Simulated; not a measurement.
A set of 12 reactions (substitution), with CCSD(T)/CBS values in kJ/mol:

| reaction | ΔE |
| --- | --- |
| `C[SiH]1N=C1F` + `B1CN1` → `CN1BC1` + `FC1=N[SiH2]1` | 66.8 |
| `[CH3][Ga]([NH2])[CH2]F` + `O[SiH](O)N[SiH2]F` → `CN([SiH2]F)[SiH](O)O` + `[NH2][GaH][CH2]F` | 84.4 |
| `F[SiH2]C(F)Cl` + HBr → `FC(Cl)Br` + `F[SiH3]` | 46.7 |
| `BC=C` + `O[Si](F)(F)F` → `C=CO[Si](F)(F)F` + BH₃ | 102.9 |
| `CCCNC` + `OB(O)Br` → `COB(O)Br` + `CCNC` | 49.5 |
| `B/C=C(/B)CF` + HCl → `FCCl` + `B/C=C/B` | 56.7 |
| `CC1(C)CO1` + `[NH2][SnH2][OH]` → `C[O][SnH2][NH2]` + `CC1CO1` | 73.4 |
| `BSC=C` + `O=CO` → `C=COC=O` + `BS` | 46.5 |
| `C=C(F)[SeH]` + HI → `C=C(F)I` + H₂Se | 7.4 |
| `C[O][Al]([Cl])[O]C` + `N=C(O)Cl` → `C/N=C(/O)Cl` + `C[O][Al]([OH])[Cl]` | -38.1 |
| `[CH3][Ga]([CH3])[F]` + `CNC` → `CN(C)C` + `[CH3][GaH][F]` | 58.4 |
| `C[O][Al]([Cl])[O]C` + `CCO` → `CCOC` + `C[O][Al]([OH])[Cl]` | -22.8 |

Program: an electronic-structure code. Geometries: PBE0-D4/def2-TZVP. ΔE: electronic, gas phase. CCSD(T)/CBS adds triple-zeta CCSD(T) − MP2 to the extrapolated MP2 energy (def2 sets, frozen cores). This one scheme is used for every species. Double bonds are as drawn, so ΔE can hold a change between cis and trans. Functionals use def2-TZVPP. B3LYP here is the variant with VWN-RPA as its local correlation; programs differ in this. Elements past krypton have def2 core potentials. For Br, Ga, I, Se, Sn outer-core shells are correlated without core-valence functions, which leaves a few kJ/mol of doubt a bond. Scalar relativity is left out up to krypton. One conformer a species, not always the lowest. Close contacts that the SMILES don't draw, and that count in the energies: F···B 1.81 Å in `B/C=C(/B)CF`.

Give the mean, mean absolute and largest difference (level minus CCSD(T)/CBS, kJ/mol) for: PBE-D4, r2SCAN-D4, PBE0-D4, B3LYP-D4, ωB97X-V, PBE, r2SCAN, PBE0, B3LYP, SCS-MP2/def2-TZVPP, CCSD/def2-TZVPP, MP2/def2-QZVPP, SCS-MP2/def2-QZVPP, HF/CBS(def2). (Best estimate.)

The calculation gave: 
```
             level  mean  mean absolute  largest
            PBE-D4  -2.1            3.9     -8.8
         r2SCAN-D4  -0.7            3.2      9.7
           PBE0-D4  -0.8            2.8     -7.5
          B3LYP-D4  -3.4            5.2     -9.1
           ωB97X-V  -2.6            4.9    -10.4
               PBE  -2.1            3.0     -7.0
            r2SCAN  -0.7            3.0      8.1
              PBE0  -0.8            2.1     -4.7
             B3LYP  -3.3            5.4    -11.2
SCS-MP2/def2-TZVPP  -2.0            2.7     -5.8
   CCSD/def2-TZVPP  -0.7            2.8      5.4
    MP2/def2-QZVPP   1.1            3.2      6.3
SCS-MP2/def2-QZVPP  -1.5            1.9     -6.2
      HF/CBS(def2)  -5.5           10.8    -31.6
```

The largest T1 diagnostic in the set is 0.016, for `O=CO` (customary mark 0.02).

CCSD(T)/CBS is a level of theory with its own doubt, and the functionals carry their triple-zeta basis error, so these figures describe this set and don't rank the functionals.

Wall-clock times of runs on species here (2 to 16 atoms): PBE-D4/def2-TZVPP single point (46 runs), 0.25 to 14 s each on 2 to 4 threads, plus one NVIDIA H100 GPU for 3 of the runs; B3LYP-D4/def2-TZVPP single point (46 runs), 0.25 to 13 s each on 2 to 4 threads, plus one NVIDIA H100 GPU for 3 of the runs; wB97X-V/def2-TZVPP single point (46 runs), 0.6 to 23 s each on 2 to 4 threads, plus one NVIDIA H100 GPU for 3 of the runs; CCSD(T)/def2-QZVPP single point (10 runs), 0.95 s to 8.6 min each on 2 to 4 threads; PBE0-D4/def2-TZVP relaxation (45 runs), 0.65 s to 1.9 min each on 2 to 4 threads, plus one NVIDIA H100 GPU for 4 of the runs; PBE0-D4/def2-TZVP vibrational analysis (38 runs), 1.5 s to 5.2 min each on 2 to 4 threads. They ran on various AMD EPYC, Arm Neoverse and Intel Xeon processors (where recorded). Some hosts and some GPUs were shared, and the program was a development build.
